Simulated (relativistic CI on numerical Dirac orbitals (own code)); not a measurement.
**Level scheme of Rn XXXI**

Method of calculation: Dirac-Coulomb-Breit CI, KLI orbitals optimised for each configuration, model QED, unscaled Slater integrals (own radial code, finite nucleus).

Configuration list (outside the closed core [Ar] 3d10): 4s2.4p6.4d10.4f10, 4s2.4p6.4d10.4f9.5s, 4s2.4p6.4d9.4f11, 4s2.4p6.4d10.4f8.5s2, 4s2.4p6.4d10.4f9.5p, 4s2.4p6.4d8.4f12, 4s2.4p6.4d10.4f8.5s.5p, 4s2.4p5.4d10.4f11, 4s2.4p6.4d9.4f10.5s, 4s.4p6.4d10.4f11, 4s2.4p6.4d10.4f9.6s, 4s2.4p4.4d10.4f12, 4p6.4d10.4f12, 4s.4p6.4d9.4f12, 4s.4p5.4d10.4f12. Levels of other configurations are missing.

The lowest level is 4s2.4p6.4d10.4f10 5I_8, with 70 % of that term; Hund's rules for 4s2.4p6.4d10.4f10 give 5I with J = 8, in agreement.

```
No.      Configuration  Term   J   E (eV)   %  Next component (%)  Landé g  jj configuration (%)
  1  4s2.4p6.4d10.4f10    5I   8   0.0000  70               26 3K    1.203          4f7/2^4 (86)
  2  4s2.4p6.4d10.4f10    3G   5   5.0020  45               25 5F    1.193          4f7/2^4 (91)
  3  4s2.4p6.4d10.4f10    3D   2   5.9353  30               24 3P    1.227          4f7/2^4 (96)
  4  4s2.4p6.4d10.4f10    5I   7   6.5190  86               13 3K    1.152  4f5/2^5 4f7/2^5 (91)
  5  4s2.4p6.4d10.4f10    3H   6   6.9126  43               30 5I    1.144          4f7/2^4 (64)
  6  4s2.4p6.4d10.4f10    3F   4   8.6591  41               32 5F    1.196          4f7/2^4 (76)
  7  4s2.4p6.4d10.4f10    3F   4   9.4703  28               20 1G    1.031          4f7/2^4 (70)
  8  4s2.4p6.4d10.4f10    3K   8  10.2784  32               25 5I    1.094  4f5/2^5 4f7/2^5 (77)
  9  4s2.4p6.4d10.4f10    5I   5  10.6959  37               30 5F    1.092  4f5/2^5 4f7/2^5 (84)
 10  4s2.4p6.4d10.4f10    5S   2  11.4189  40               16 3P    1.490  4f5/2^5 4f7/2^5 (57)
 11  4s2.4p6.4d10.4f10    5G   6  11.6304  57               33 5I    1.221  4f5/2^5 4f7/2^5 (62)
 12  4s2.4p6.4d10.4f10    3G   4  11.6706  33               20 5F    1.085  4f5/2^5 4f7/2^5 (85)
 13  4s2.4p6.4d10.4f10    5F   3  12.3368  57               24 3D    1.233  4f5/2^5 4f7/2^5 (93)
 14  4s2.4p6.4d10.4f10    3D   1  12.5363  49               35 5F    0.476  4f5/2^5 4f7/2^5 (96)
 15  4s2.4p6.4d10.4f10    5G   5  13.4066  42               30 5F    1.247  4f5/2^5 4f7/2^5 (78)
 16  4s2.4p6.4d10.4f10    3L   9  13.4960  83               17 3M    1.090  4f5/2^5 4f7/2^5 (99)
 17  4s2.4p6.4d10.4f10    3F   2  13.6130  44               19 1D    0.937  4f5/2^5 4f7/2^5 (67)
 18  4s2.4p6.4d10.4f10    3K   7  14.2835  45               31 3I    1.038  4f5/2^5 4f7/2^5 (81)
 19  4s2.4p6.4d10.4f10    5D   4  14.8604  26               25 5I    1.092  4f5/2^5 4f7/2^5 (60)
 20  4s2.4p6.4d10.4f10    3F   3  15.1283  38               33 5G    1.050  4f5/2^5 4f7/2^5 (92)
 21  4s2.4p6.4d10.4f10    3M  10  15.8727  91                9 1N    1.087  4f5/2^5 4f7/2^5 (94)
 22  4s2.4p6.4d10.4f10    3H   6  16.0139  44               19 3K    1.080  4f5/2^4 4f7/2^6 (54)
 23  4s2.4p6.4d10.4f10    1I   6  16.9177  26               23 3K    1.032  4f5/2^5 4f7/2^5 (59)
 24  4s2.4p6.4d10.4f10    1H   5  17.0368  23               21 5G    1.027  4f5/2^5 4f7/2^5 (58)
 25  4s2.4p6.4d10.4f10    3F   3  17.3767  35               33 5D    1.255  4f5/2^5 4f7/2^5 (83)
 26  4s2.4p6.4d10.4f10    3P   0  17.8130  70               22 5D                   4f7/2^4 (44)
 27  4s2.4p6.4d10.4f10    5F   2  18.2782  44               21 3P    1.194  4f5/2^4 4f7/2^6 (51)
 28  4s2.4p6.4d10.4f10    1L   8  18.5588  44               31 3L    1.012  4f5/2^5 4f7/2^5 (65)
 29  4s2.4p6.4d10.4f10    3G   5  18.5635  29               19 5G    1.084  4f5/2^4 4f7/2^6 (53)
 30  4s2.4p6.4d10.4f10    1G   4  18.6127  39               24 3H    0.995  4f5/2^5 4f7/2^5 (77)
```

Energies count from the lowest computed level. Filled j subshells are mostly left out of the jj labels.

The mean weight of the leading LS term, summed over parents, in these 30 levels is 46 %, and that of the leading jj configuration (from the same eigenvectors) 75 %, so jj coupling describes them better and the LS labels are nominal.

At this charge energies of transitions that change n are usually good to better than 1 %, and those within a shell (Δn = 0) to a few per cent. Terms inside the open d or f shell come out 10 to 20 % too wide with unscaled integrals.

LS names give the leading component of a level, which can be under half, so a name can repeat, a term be missing and a line seem to break the LS rules.

Run time: the calculation behind this took 27 s of wall time on one thread (processor not recorded).
